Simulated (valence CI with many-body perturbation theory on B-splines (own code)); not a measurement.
E1 transitions of Lr XCIX

Method: relativistic CI+MBPT: three valence electrons over a frozen Dirac-Fock core [He], a basis of 11 s, 11 p, 10 d, 8 f, 5 g, 2 h functions for each j, with the one-electron correlation potential Σ1 (screened to all orders), the two-electron term Σ2, the three-electron term Σ3, Breit, model QED; selected single and double excitations, second order for the rest, scaled by the run's own slope (own B-spline code, finite nucleus).

No measured spectrum was set against this ion. As an estimate, large intervals hold to a few tenths of a per cent, small ones and those within an open d or f shell to about a per cent.

Lines 101 to 150 of 571 in falling wavelength, among levels below 2798.4 Ry, chosen from the strongest by gf and those to the six lowest levels. Wavelengths and rates use the calculated energies. Electric multipoles are in the length gauge with retardation, E1 and E2 with the static RPA response of the core. Weak lines are less certain than strong ones. Lines between different terms over intervals too small for the method are left out, as are lines whose strength nearly cancels. The highest levels of a list are the least certain.

Levels are named by their leading jj configuration (3d3/2^4 stands for four electrons in 3d with j = 3/2), which in mixed levels can hold well under half, so a name can repeat and another be missing. Letters in brackets count levels of one name in rising energy.

| λ vac (Å) | Upper | Lower | A (s⁻¹) | S (a.u.) |
| --- | --- | --- | --- | --- |
| 5.570 | (2s 2p3/2 3d3/2) J=5/2 [b] | (2s 2p3/2 3p1/2) J=3/2 [b] | 3.46e+13 | 1.77e-02 |
| 5.568 | (2p1/2^2 3d3/2) J=3/2 | (2p1/2^2 3p1/2) J=1/2 | 3.50e+13 | 1.19e-02 |
| 5.562 | (2s 2p3/2 3d3/2) J=7/2 | (2s 2p3/2 3p1/2) J=5/2 | 3.43e+13 | 2.33e-02 |
| 5.561 | (2p1/2 2p3/2 3d3/2) J=5/2 [a] | (2p1/2 2p3/2 3p1/2) J=5/2 | 9.03e+12 | 4.60e-03 |
| 5.547 | (2p1/2 2p3/2 3p3/2) J=3/2 [a] | (2p1/2 2p3/2 3s) J=3/2 [b] | 2.82e+13 | 9.50e-03 |
| 5.546 | (2s 2p1/2 3d3/2) J=3/2 [a] | (2s 2p1/2 3p1/2) J=1/2 [a] | 3.34e+13 | 1.13e-02 |
| 5.543 | (2p1/2 2p3/2 3d3/2) J=5/2 [a] | (2p1/2 2p3/2 3p1/2) J=3/2 [a] | 2.62e+13 | 1.32e-02 |
| 5.539 | (2s 2p3/2 3d3/2) J=1/2 [a] | (2s 2p3/2 3p1/2) J=3/2 [a] | 3.59e+13 | 6.03e-03 |
| 5.534 | (2p1/2 2p3/2 3d3/2) J=3/2 [a] | (2p1/2 2p3/2 3p1/2) J=3/2 [a] | 1.30e+13 | 4.36e-03 |
| 5.534 | (2s 2p1/2 3d3/2) J=5/2 | (2s 2p1/2 3p1/2) J=3/2 | 3.51e+13 | 1.76e-02 |
| 5.532 | (2s 2p1/2 3p3/2) J=3/2 [b] | (2s 2p1/2 3s) J=1/2 [b] | 2.64e+13 | 8.82e-03 |
| 5.529 | (2p1/2 2p3/2 3p3/2) J=1/2 [a] | (2p1/2 2p3/2 3s) J=1/2 | 3.05e+13 | 5.10e-03 |
| 5.527 | (2s 2p3/2 3d3/2) J=1/2 [b] | (2s 2p3/2 3p1/2) J=1/2 | 3.06e+13 | 5.10e-03 |
| 5.525 | (2p1/2 2p3/2 3d3/2) J=3/2 [a] | (2p1/2 2p3/2 3p1/2) J=1/2 | 1.97e+13 | 6.57e-03 |
| 5.525 | (2p1/2 2p3/2 3d3/2) J=7/2 | (2p1/2 2p3/2 3p1/2) J=5/2 | 3.57e+13 | 2.38e-02 |
| 5.524 | (2s 2p3/2 3p3/2) J=3/2 [a] | (2s 2p3/2 3s) J=3/2 [a] | 3.96e+13 | 1.32e-02 |
| 5.522 | (2p1/2 2p3/2 3p3/2) J=3/2 [a] | (2p1/2 2p3/2 3s) J=1/2 | 1.06e+13 | 3.53e-03 |
| 5.521 | (2s 2p1/2 3p3/2) J=1/2 | (2s 2p1/2 3s) J=1/2 [b] | 3.98e+13 | 6.60e-03 |
| 5.514 | (2p1/2 2p3/2 3p3/2) J=7/2 | (2p1/2 2p3/2 3s) J=5/2 | 4.67e+13 | 3.09e-02 |
| 5.500 | (2p1/2 2p3/2 3p3/2) J=5/2 [a] | (2p1/2 2p3/2 3s) J=3/2 [a] | 4.96e+13 | 2.45e-02 |
| 5.495 | (2s 2p3/2 3p3/2) J=5/2 [b] | (2s 2p3/2 3s) J=3/2 [b] | 4.71e+13 | 2.31e-02 |
| 5.490 | (2p1/2 2p3/2 3d3/2) J=1/2 [a] | (2p1/2 2p3/2 3p1/2) J=1/2 | 3.23e+13 | 5.28e-03 |
| 5.484 | (2s 2p1/2 3d3/2) J=3/2 [b] | (2s 2p1/2 3p1/2) J=3/2 | 1.54e+13 | 5.01e-03 |
| 5.471 | (2p1/2 2p3/2 3d3/2) J=5/2 [b] | (2p1/2 2p3/2 3p1/2) J=5/2 | 1.03e+13 | 5.01e-03 |
| 5.466 | (2p1/2^2 3p3/2) J=3/2 | (2p1/2^2 3s) J=1/2 | 4.85e+13 | 1.57e-02 |
| 5.457 | (2s 2p3/2 3p3/2) J=7/2 | (2s 2p3/2 3s) J=5/2 | 3.92e+13 | 2.52e-02 |
| 5.452 | (2s 2p3/2 3p3/2) J=5/2 [a] | (2s 2p3/2 3s) J=3/2 [a] | 2.19e+13 | 1.05e-02 |
| 5.437 | (2s 2p1/2 4f7/2) J=7/2 [b] | (2s 2p3/2 3s) J=5/2 | 1.31e+13 | 8.28e-03 |
| 5.437 | (2p1/2 2p3/2 3p3/2) J=3/2 [b] | (2p1/2 2p3/2 3s) J=3/2 [b] | 1.15e+13 | 3.64e-03 |
| 5.430 | (2s 2p3/2 3p3/2) J=1/2 [a] | (2s 2p3/2 3s) J=3/2 [a] | 4.38e+13 | 6.92e-03 |
| 5.427 | (2p1/2 2p3/2 3p3/2) J=5/2 [b] | (2p1/2 2p3/2 3s) J=3/2 [b] | 2.55e+13 | 1.21e-02 |
| 5.419 | (2s 2p3/2 3p3/2) J=3/2 [b] | (2s 2p3/2 3s) J=3/2 [b] | 2.30e+13 | 7.23e-03 |
| 5.412 | (2p1/2 2p3/2 3p3/2) J=3/2 [b] | (2p1/2 2p3/2 3s) J=1/2 | 1.82e+13 | 5.70e-03 |
| 5.412 | (2s 2p1/2 3p3/2) J=3/2 [a] | (2s 2p1/2 3s) J=1/2 [a] | 4.90e+13 | 1.53e-02 |
| 5.408 | (2s^2 3p3/2) J=3/2 | (2s^2 3s) J=1/2 | 5.39e+13 | 1.68e-02 |
| 5.407 | (2s 2p3/2 3p3/2) J=3/2 [a] | (2s 2p3/2 3s) J=5/2 | 1.08e+13 | 3.38e-03 |
| 5.406 | (2s 2p1/2 3p3/2) J=5/2 | (2s 2p1/2 3s) J=3/2 | 5.37e+13 | 2.51e-02 |
| 5.394 | (2p1/2 2p3/2 3p3/2) J=5/2 [b] | (2p1/2 2p3/2 3s) J=5/2 | 2.63e+13 | 1.22e-02 |
| 5.381 | (2s 2p1/2 3p3/2) J=3/2 [b] | (2s 2p1/2 3s) J=3/2 | 2.46e+13 | 7.55e-03 |
| 5.379 | (2s 2p3/2 3p3/2) J=3/2 [b] | (2s 2p3/2 3s) J=1/2 | 2.89e+13 | 8.88e-03 |
| 5.374 | (2p1/2 2p3/2 3p3/2) J=3/2 [b] | (2p1/2 2p3/2 3s) J=3/2 [a] | 2.07e+13 | 6.35e-03 |
| 5.361 | (2s 2p3/2 3p3/2) J=1/2 [b] | (2s 2p3/2 3s) J=1/2 | 4.41e+13 | 6.71e-03 |
| 5.338 | (2s 2p3/2 3p3/2) J=5/2 [a] | (2s 2p3/2 3s) J=5/2 | 2.99e+13 | 1.34e-02 |
| 5.324 | (2p1/2 2p3/2 3p3/2) J=1/2 [b] | (2p1/2 2p3/2 3s) J=3/2 [b] | 4.15e+13 | 6.18e-03 |
| 4.596 | (2s 2p1/2 5p1/2) J=3/2 | (2s 2p1/2 4d3/2) J=3/2 [b] | 1.43e+13 | 2.74e-03 |
| 4.585 | (2s 2p1/2 5s) J=3/2 | (2s 2p1/2 4p3/2) J=3/2 [b] | 2.65e+13 | 5.05e-03 |
| 4.585 | (2s 2p1/2 5p1/2) J=1/2 [a] | (2s 2p1/2 4d3/2) J=3/2 [a] | 6.35e+13 | 6.04e-03 |
| 4.585 | (2s 2p1/2 5p1/2) J=1/2 [b] | (2s 2p1/2 4d3/2) J=1/2 | 2.78e+13 | 2.65e-03 |
| 4.585 | (2p1/2^2 5p1/2) J=1/2 | (2p1/2^2 4d3/2) J=3/2 | 5.85e+13 | 5.57e-03 |
| 4.584 | (2s 2p1/2 5p1/2) J=3/2 | (2s 2p1/2 4d3/2) J=5/2 | 4.79e+13 | 9.10e-03 |

Cost: the run behind this took 91 s (wall time) on one thread of Arm Neoverse V1. The host was shared with other jobs, which can slow a run.
